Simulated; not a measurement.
# Molecular dynamics of C₃H₅FOSi

Input file:

```yaml
crystal:
  periodic: [false, false, false]
  atoms:
    - { symbol: C, position_ang: [-0.419109, -0.827086, 1.73392] }
    - { symbol: C, position_ang: [0.180995, -0.844109, 0.311705] }
    - { symbol: F, position_ang: [0.771709, -2.037014, -0.065679] }
    - { symbol: C, position_ang: [0.152352, 0.207752, -0.53377] }
    - { symbol: O, position_ang: [-0.389249, 1.547674, -0.401287] }
    - { symbol: Si, position_ang: [0.37544, 1.240745, -1.965674] }
    - { symbol: H, position_ang: [0.356811, -1.018523, 2.49513] }
    - { symbol: H, position_ang: [-1.200287, -1.598812, 1.844662] }
    - { symbol: H, position_ang: [-0.867148, 0.159064, 1.927106] }
    - { symbol: H, position_ang: [1.613664, 1.941893, -2.219347] }
    - { symbol: H, position_ang: [-0.509778, 1.171415, -3.106166] }
basis:
  gaussian: { orbitals: STO-3G }
hamiltonian:
  xc: b3lyp
md:
  timestep: 0.5
  n_steps: 375
  ensemble: nve
  temperature: 300.0
  initial_velocities: maxwell_boltzmann
  seed: 300318
scf:
  lower_state_search: "off"
```

Run as:

```bash
$ dft run input.yaml --threads 1 --pin off --max-ram 2048MiB --backend cpu --events-out ev --progress --plain --runs-dir out
```

It starts from a relaxed structure.

Output, in part (step lines, the closing report, with atoms numbered from 0):

```
md step     0: t =     0.00 fs  T =   300.0 K  F+E_penalty+E_count = -15634.29672896 eV  E_kin = 0.349002 eV  conserved = -15633.94772696 eV  (13 SCF iters)
md step     1: t =     0.50 fs  T =   295.1 K  F+E_penalty+E_count = -15634.29092110 eV  E_kin = 0.343319 eV  conserved = -15633.94760189 eV  (22 SCF iters)
md step     2: t =     1.00 fs  T =   282.0 K  F+E_penalty+E_count = -15634.27537933 eV  E_kin = 0.328059 eV  conserved = -15633.94732081 eV  (22 SCF iters)
md step     3: t =     1.50 fs  T =   264.3 K  F+E_penalty+E_count = -15634.25443982 eV  E_kin = 0.307455 eV  conserved = -15633.94698477 eV  (22 SCF iters)
md step     4: t =     2.00 fs  T =   246.4 K  F+E_penalty+E_count = -15634.23335070 eV  E_kin = 0.286654 eV  conserved = -15633.94669665 eV  (22 SCF iters)
md step     5: t =     2.50 fs  T =   232.2 K  F+E_penalty+E_count = -15634.21664198 eV  E_kin = 0.270108 eV  conserved = -15633.94653349 eV  (22 SCF iters)
md step     6: t =     3.00 fs  T =   223.8 K  F+E_penalty+E_count = -15634.20689147 eV  E_kin = 0.260361 eV  conserved = -15633.94653046 eV  (22 SCF iters)
md step     7: t =     3.50 fs  T =   221.3 K  F+E_penalty+E_count = -15634.20415405 eV  E_kin = 0.257477 eV  conserved = -15633.94667687 eV  (22 SCF iters)
[... lines left out ...]
md step   372: t =   186.00 fs  T =   187.4 K  F+E_penalty+E_count = -15634.16488659 eV  E_kin = 0.218041 eV  conserved = -15633.94684588 eV  (22 SCF iters)
md step   373: t =   186.50 fs  T =   193.7 K  F+E_penalty+E_count = -15634.17231323 eV  E_kin = 0.225393 eV  conserved = -15633.94692048 eV  (22 SCF iters)
md step   374: t =   187.00 fs  T =   200.9 K  F+E_penalty+E_count = -15634.18074015 eV  E_kin = 0.233699 eV  conserved = -15633.94704128 eV  (22 SCF iters)
md step   375: t =   187.50 fs  T =   207.3 K  F+E_penalty+E_count = -15634.18829686 eV  E_kin = 0.241129 eV  conserved = -15633.94716818 eV  (22 SCF iters)
Total energy: -15634.18848766 eV, -574.5458296881 hartree
Atom 0 at    -0.501662    -0.872981     1.670393 Å, force     0.528836     0.670902     0.794863 eV/Å
Atom 1 at     0.200365    -0.841789     0.295047 Å, force    -0.048977     0.168918     0.348499 eV/Å
Atom 2 at     0.795463    -2.053425    -0.010517 Å, force    -0.023053     0.174999    -0.408699 eV/Å
Atom 3 at     0.239263     0.237340    -0.524350 Å, force    -0.159094    -0.464762     0.219462 eV/Å
Atom 4 at    -0.272346     1.594431    -0.368257 Å, force    -0.255870    -0.180166     0.371171 eV/Å
Atom 5 at     0.305067     1.240828    -1.982799 Å, force    -0.096066    -0.296879    -0.114828 eV/Å
Atom 6 at     0.196140    -0.819297     2.541999 Å, force    -0.075759    -0.056200    -0.561752 eV/Å
Atom 7 at    -1.061782    -1.799614     1.780238 Å, force    -0.343042    -0.528383    -0.039194 eV/Å
Atom 8 at    -1.198342    -0.031267     1.784383 Å, force    -0.070721     0.101686    -0.200124 eV/Å
Atom 9 at     1.513776     1.849232    -2.384416 Å, force     0.745711     0.478366    -0.260603 eV/Å
Atom 10 at    -0.681735     1.187506    -3.024398 Å, force    -0.201965    -0.068480    -0.148794 eV/Å
Dipole moment:     0.005001     0.123822    -0.333105 e Å
```

The steps, from the saved trajectory:

| time (fs) | T (K) | potential energy less start (eV) | conserved less start (meV/atom) |
| --- | --- | --- | --- |
| 0.0 | 300 | 0.000 | 0.00 |
| 6.0 | 209 | 0.107 | 0.04 |
| 12.0 | 125 | 0.205 | 0.08 |
| 18.0 | 117 | 0.214 | 0.08 |
| 24.0 | 179 | 0.142 | 0.04 |
| 30.0 | 185 | 0.135 | 0.05 |
| 36.0 | 124 | 0.206 | 0.08 |
| 42.0 | 113 | 0.218 | 0.08 |
| 48.0 | 119 | 0.211 | 0.07 |
| 54.0 | 128 | 0.201 | 0.08 |
| 60.0 | 100 | 0.233 | 0.10 |
| 66.0 | 103 | 0.230 | 0.08 |
| 72.0 | 128 | 0.200 | 0.05 |
| 78.0 | 161 | 0.162 | 0.06 |
| 84.0 | 138 | 0.190 | 0.10 |
| 90.0 | 123 | 0.207 | 0.09 |
| 96.0 | 173 | 0.148 | 0.04 |
| 102.0 | 209 | 0.106 | 0.05 |
| 108.0 | 208 | 0.107 | 0.08 |
| 114.0 | 142 | 0.185 | 0.10 |
| 120.0 | 165 | 0.157 | 0.05 |
| 126.0 | 175 | 0.146 | 0.04 |
| 132.0 | 162 | 0.161 | 0.07 |
| 138.0 | 147 | 0.179 | 0.09 |
| 144.0 | 112 | 0.220 | 0.08 |
| 150.0 | 139 | 0.188 | 0.05 |
| 156.0 | 133 | 0.196 | 0.07 |
| 162.0 | 157 | 0.167 | 0.07 |
| 168.0 | 103 | 0.229 | 0.07 |
| 174.0 | 76 | 0.261 | 0.06 |
| 180.0 | 120 | 0.210 | 0.08 |
| 186.0 | 187 | 0.132 | 0.08 |

All steps were run. The conserved energy stayed within 0.11 meV per atom of its start (net change 0.051 meV per atom), so the integration is sound. The temperature averaged 0.50 of the 300 K drawn at the start: a run that starts near a minimum puts about half its kinetic energy into the potential. A run of 0.19 ps of so small a system gives no equilibrium averages. Limits of this set-up: minimal basis.

The same pairs are bonded in the first frame and the last. Pairs count as bonded within 1.25 times the sum of covalent radii (0.12 Å more for H–H).

Last frame:

```xyz
11
Properties=species:S:1:pos:R:3
C -0.502 -0.873 1.670
C 0.200 -0.842 0.295
F 0.795 -2.053 -0.011
C 0.239 0.237 -0.524
O -0.272 1.594 -0.368
Si 0.305 1.241 -1.983
H 0.196 -0.819 2.542
H -1.062 -1.800 1.780
H -1.198 -0.031 1.784
H 1.514 1.849 -2.384
H -0.682 1.188 -3.024
```

Run time: 12 min on 1 thread of Arm Neoverse V1, on a shared host, peak memory 0.091 GiB.
